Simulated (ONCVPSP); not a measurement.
# Pseudopotential generation for lanthanum (La): ONCV, Wu-Cohen, scalar-relativistic.

ONCVPSP 4.0.1 was run on this input:

```
# ATOM AND REFERENCE CONFIGURATION
# atsym  z   nc   nv     iexc    psfile
  La 57.00    9    3  -118130      upf
#
#   n    l    f
    1    0    2.00
    2    0    2.00
    2    1    6.00
    3    0    2.00
    3    1    6.00
    3    2   10.00
    4    0    2.00
    4    1    6.00
    4    2   10.00
    5    0    2.00
    5    1    6.00
    5    2    1.00
#
# PSEUDOPOTENTIAL AND OPTIMIZATION
# lmax
    3
#
#   l,   rc,      ep,       ncon, nbas, qcut
    0    1.70    0.00    4    9    3.80
    1    2.05    0.00    4    7    4.40
    2    2.85    0.00    4    8    6.50
    3    3.10    0.17    4    8    4.10
#
# LOCAL POTENTIAL
# lloc, lpopt,  rc(5),   dvloc0
    4    5    1.60    0.00
#
# VANDERBILT-KLEINMAN-BYLANDER PROJECTORs
# l, nproj, debl
    0    1    1.10
    1    1    3.60
    2    1    2.00
    3    2    0.90
#
# MODEL CORE CHARGE
# icmod, fcfact, rcfact
    0    0.00    0.00
#
# LOG DERIVATIVE ANALYSIS
# epsh1, epsh2, depsh
   -3.00    5.00    0.02
#
# OUTPUT GRID
# rlmax, drl
    6.00    0.01
#
# TEST CONFIGURATIONS
# ncnf
    4
# nvcnf
#   n    l    f
    4
    5    0    2.00
    5    1    6.00
    5    2    1.00
    6    0    2.00
#
    4
    5    0    2.00
    5    1    6.00
    5    2    1.00
    6    0    1.00
#
    3
    5    0    2.00
    5    1    6.00
    5    2    0.00
#
    4
    5    0    2.00
    5    1    5.00
    5    2    1.00
    6    0    2.00
#
```

Command:

```bash
oncvpsp.x < La.dat > La.out
```

The program printed (shortened: citation, most of the input echo, consistency checks and plot data are left out):

```
ONCVPSP  (Optimized Norm-Conservinng Vanderbilt PSeudopotential)
scalar-relativistic version 4.0.1

#   n    l    f        energy (Ha)
    1    0    2.00    -1.4244381E+03
    2    0    2.00    -2.2714796E+02
    2    1    6.00    -2.0366178E+02
    3    0    2.00    -4.8947121E+01
    3    1    6.00    -4.1446960E+01
    3    2   10.00    -3.0660327E+01
    4    0    2.00    -1.0252617E+01
    4    1    6.00    -7.8129387E+00
    4    2   10.00    -4.2822602E+00
    5    0    2.00    -1.8950999E+00
    5    1    6.00    -1.2837413E+00
    5    2    1.00    -5.3833017E-01

Reference configufation results
  iterations    19
  all-electron total energy (Ha)   -8.49181399D+03

Begin loop to  construct optimized pseudo wave functions
and semi-local pseudopoentials for all angular momenta

Calculating optimized projector #   1

 for l=   0

    Fraction of norm inside rc  0.652397
    Optimizing pswf for qcut=   3.80 a_B^-1,  ecut=   7.22 Ha
    Residual kinetic energy error=  1.62D-02 Ha

    Energy error per electron        Cutoff
         Ha          eV             Ha
         0.01000     0.27211        8.98
         0.00100     0.02721       68.44
         0.00010     0.00272       83.75
         0.00001     0.00027      110.38

Calculating optimized projector #   1

 for l=   1

    Fraction of norm inside rc  0.705404
    Optimizing pswf for qcut=   4.40 a_B^-1,  ecut=   9.68 Ha
    Residual kinetic energy error=  1.51D-03 Ha

    Energy error per electron        Cutoff
         Ha          eV             Ha
         0.01000     0.27211        4.25
         0.00100     0.02721       11.60
         0.00010     0.00272       32.17
         0.00001     0.00027       38.89

Calculating optimized projector #   1

 for l=   2

    Fraction of norm inside rc  0.667380
    Optimizing pswf for qcut=   6.49 a_B^-1,  ecut=  21.08 Ha
    Residual kinetic energy error=  1.54D-09 Ha

    Energy error per electron        Cutoff
         Ha          eV             Ha
         0.01000     0.27211        4.54
         0.00100     0.02721        6.47
         0.00010     0.00272        8.52
         0.00001     0.00027       10.65

WARNING wellstate: localized bound state found for n= 4 l= 3
WARNING this state with energy -0.62540616
WARNING will be used for the first projector

   Wellstate for l =  3  n =  6
     eigenvalue =   0.2746
     asymptotic potential =   0.7746
     half-point radius =  7.2586

Calculating optimized projector #   1

 for l=   3

    Fraction of norm inside rc  0.985919
    Optimizing pswf for qcut=   4.10 a_B^-1,  ecut=   8.40 Ha
    Residual kinetic energy error=  1.27D-02 Ha

    Energy error per electron        Cutoff
         Ha          eV             Ha
         0.01000     0.27211        9.54
         0.00100     0.02721       25.94
         0.00010     0.00272       31.76
         0.00001     0.00027       48.68

Calculating optimized projector #   2

 for l=   3

    Fraction of norm inside rc  0.237337
    Optimizing pswf for qcut=   4.10 a_B^-1,  ecut=   8.40 Ha
    Residual kinetic energy error=  5.04D-02 Ha

    Energy error per electron        Cutoff
         Ha          eV             Ha
         0.01000     0.27211       15.08
         0.00100     0.02721       33.90
         0.00010     0.00272       39.21
         0.00001     0.00027       52.49

Construct Vanderbilt / Kleinmman-Bylander projectors

B matrix Hermiticity error, ll=   3
   1   2   -7.6765E-05

  Orthonormal projector coefficients -3.9217E+00 -2.0738E+00

Pseudoatom total energy  -30.942304

Diagnostic tests using Vanderbilt-Kleinman-Bylander pseudopotentials
  1 or more projectors used as specified by nproj input data

   l    rcore       rmatch      e in        delta e   norm test  slope test

   0   1.7083777   1.7602478  -1.8950999  -0.0000102   0.9999960   1.0000133

   1   2.0564649   2.1189036  -1.2837413  -0.0000043   0.9999975   1.0000098

   2   2.8576579   2.9444226  -0.5383302  -0.0000005   0.9999996   1.0000050

   3   3.1072913   3.2016354  -0.6254062  -0.0000001   1.0001750   1.0001792
   3   3.1072913   3.2016354   0.2745938   0.0000037   1.0000653   1.0000653

 Testing for bound ghosts
   n   l    E NL Schr. Eq   E Basis Diag.   E Cutoff

   1   0       -1.895110       -1.895009     89.79

   2   1       -1.283746       -1.283681     36.57

   3   2       -0.538331       -0.538217     31.62

   4   3       -0.625406       -0.625367     40.47

 Testing for highly-localized positive-energy ghosts
       l    <radius>/rc     E Basis Diag.   E Cutoff

       0        0.318531       -1.309565     89.79  WARNING - GHOST(+)

Test configuration 0

   n   l     f        eae           eps        diff
   1   0  2.0000-1424.43810191
   2   0  2.0000 -227.14796377
   2   1  6.0000 -203.66178207
   3   0  2.0000  -48.94712060
   3   1  6.0000  -41.44696022
   3   2 10.0000  -30.66032742
   4   0  2.0000  -10.25261708
   4   1  6.0000   -7.81293873
   4   2 10.0000   -4.28226017
   5   0  2.0000   -1.89509987   -1.89511006   -1.02D-05
   5   1  6.0000   -1.28374127   -1.28374559   -4.32D-06
   5   2  1.0000   -0.53833017   -0.53833070   -5.36D-07

    Total energies and differences
      AE_ref= -8.49181399D+03  AE_tst= -8.49181399D+03  dif=  0.00D+00
      PS_ref= -3.09423039D+01  PS_tst= -3.09423039D+01  dif=  2.13D-14
      PSP excitation error= -2.13D-14

Test configuration 1

psatom: WARNING lschvkbb convergence error n,l,iter=   2   0   2
ea(ii),et,emin,emax -4.913375E-01 -5.404713E-01 -5.404713E-01 -5.404713E-01
run_config: WARNING for fully non-local PS atom, stg. 2
 WARNING no output for configuration 2

Test configuration 2

psatom: WARNING lschvkbb convergence error n,l,iter=   2   0   2
ea(ii),et,emin,emax -4.913375E-01 -5.404713E-01 -5.404713E-01 -5.404713E-01
run_config: WARNING for fully non-local PS atom, stg. 2
 WARNING no output for configuration 3

Test configuration 3

   n   l     f        eae           eps        diff
   1   0  2.0000-1424.83059391
   2   0  2.0000 -227.54444492
   2   1  6.0000 -204.05803674
   3   0  2.0000  -49.34140747
   3   1  6.0000  -41.84124330
   3   2 10.0000  -31.05516114
   4   0  2.0000  -10.64291462
   4   1  6.0000   -8.20285064
   4   2 10.0000   -4.67155228
   5   0  2.0000   -2.26864359   -2.26692409    1.72D-03
   5   1  6.0000   -1.64556128   -1.64451120    1.05D-03

    Total energies and differences
      AE_ref= -8.49181399D+03  AE_tst= -8.49111925D+03  dif=  6.95D-01
      PS_ref= -3.09423039D+01  PS_tst= -3.02475957D+01  dif=  6.95D-01
      PSP excitation error=  3.94D-05

Test configuration 4

psatom: WARNING lschvkbb convergence error n,l,iter=   2   0   2
ea(ii),et,emin,emax -7.677927E-01 -8.445719E-01 -8.445719E-01 -8.445719E-01
run_config: WARNING for fully non-local PS atom, stg. 2
 WARNING no output for configuration 5
```

Note: ghosts flagged at negative energy: s at -35.6 eV; no localised positive-energy state flagged. A true bound ghost makes a file unfit for plane-wave use.

The run took about 2.4 s on one core of a shared server CPU.
